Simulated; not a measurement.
Reactions of C$_{6}$H$_{16}$O$_{4}$Zr, SMILES `CC[O][Zr]([OH])([O]CC)[O]CC`.

Gas-phase electronic energies from the program, PBE0-D4/def2-TZVP geometries. CBS: MP2 limit from def2 TZ/QZ plus the TZ coupled-cluster correction, frozen cores. DFT in def2-TZVPP. Elements past krypton have def2 core potentials. For Ge, Zr outer-core shells are correlated without core-valence functions, which leaves a few kJ/mol of doubt a bond. Scalar relativity is left out up to krypton. Each species was taken in one conformer, which may not be the lowest.

| reaction | LDA (SPW92) (kJ/mol) | ωB97X-V (kJ/mol) | PBE-D4 (kJ/mol) | CCSD(T)/CBS(def2) (kJ/mol) |
| --- | --- | --- | --- | --- |
| `CC[O][Zr]([OH])([O]CC)[O]CC` + `[OH][Al]([F])[F]` → `CC[O][Al]([F])[F]` + `CC[O][Zr]([OH])([OH])[O]CC` | 14 | 13 | 16 | 17 |
| `CC[O][Zr]([OH])([O]CC)[O]CC` + `C[NH][AlH2]` → `CC[N](C)[AlH2]` + `CC[O][Zr]([OH])([OH])[O]CC` | -15 | -4 | -6 | -7 |
| `CC[O][Zr]([OH])([O]CC)[O]CC` + dimethylamine → `CCN(C)C` + `CC[O][Zr]([OH])([OH])[O]CC` | -26 | -17 | -15 | -22 |
| `CC[O][Zr]([OH])([O]CC)[O]CC` + `[OH][GeH3]` → `CC[O][GeH3]` + `CC[O][Zr]([OH])([OH])[O]CC` | 8 | 7 | 10 | 8 |
| `CC[O][Zr]([OH])([O]CC)[O]CC` + `[CH3][Ge][Cl]` → `CC[O][Zr]([Cl])([O]CC)[O]CC` + `[CH3][Ge][OH]` | -9 | -12 | -11 | -12 |

Largest T1 diagnostic: 0.015, for `CC[O][Zr]([OH])([OH])[O]CC`.

Wall-clock times of runs on species here: PBE0-D4/def2-TZVP vibrational analysis (10 runs), 11 s to 3.3 min each. They ran on 2 to 4 threads of various AMD EPYC, Arm Neoverse and Intel Xeon processors (where recorded), plus one NVIDIA H100 GPU for one of the runs. Some shared hosts and GPUs; development build.
